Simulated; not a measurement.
Values are calculated unless marked as measured or tabulated.
The uranium ion U9+, 83 electrons, occupied as [Hg] 6p3 (the NIST ground configuration). Code: a radial shooting solver on a logarithmic mesh with Libxc functionals. Model: non-relativistic Kohn-Sham, LB94 model potential, spin-polarised, spherical densities, point nucleus; open shells are filled with parallel spins first (spin-orbit coupling, left out, can overturn this in heavy ions); relativity is left out, which matters for an element this heavy.

Unscreened Slater integrals over Kohn-Sham orbitals (hartree). They are taken over the spin-up orbitals.

| integral | value |
|---|---|
| F0(6p,6p) | 0.56185 |
| F2(6p,6p) | 0.31045 |
| F0(6p,6s) | 0.57989 |
| G1(6p,6s) | 0.40279 |
| F0(6p,5d) | 0.67458 |
| F2(6p,5d) | 0.23956 |
| G1(6p,5d) | 0.064846 |
| G3(6p,5d) | 0.066132 |
| F0(6p,5p) | 0.68491 |
| F2(6p,5p) | 0.22203 |
| G0(6p,5p) | 0.040261 |
| G2(6p,5p) | 0.056272 |
| F0(6s,6s) | 0.60071 |
| F0(6s,5d) | 0.71242 |
| G2(6s,5d) | 0.084879 |
| F0(6s,5p) | 0.72426 |
| G1(6s,5p) | 0.060596 |
| F0(5d,5d) | 1.0506 |
| F2(5d,5d) | 0.56043 |
| F4(5d,5d) | 0.38372 |
| F0(5d,5p) | 1.0972 |
| F2(5d,5p) | 0.58483 |
| G1(5d,5p) | 0.74225 |
| G3(5d,5p) | 0.47082 |
| F0(5p,5p) | 1.1522 |
| F2(5p,5p) | 0.62398 |

Derived for the open shells (J is the average intra-shell exchange parameter used in DFT+U). 6p: J = F2/5 = 0.06209 hartree.

The calculation behind this needed 0.25 s on one thread (processor not recorded).
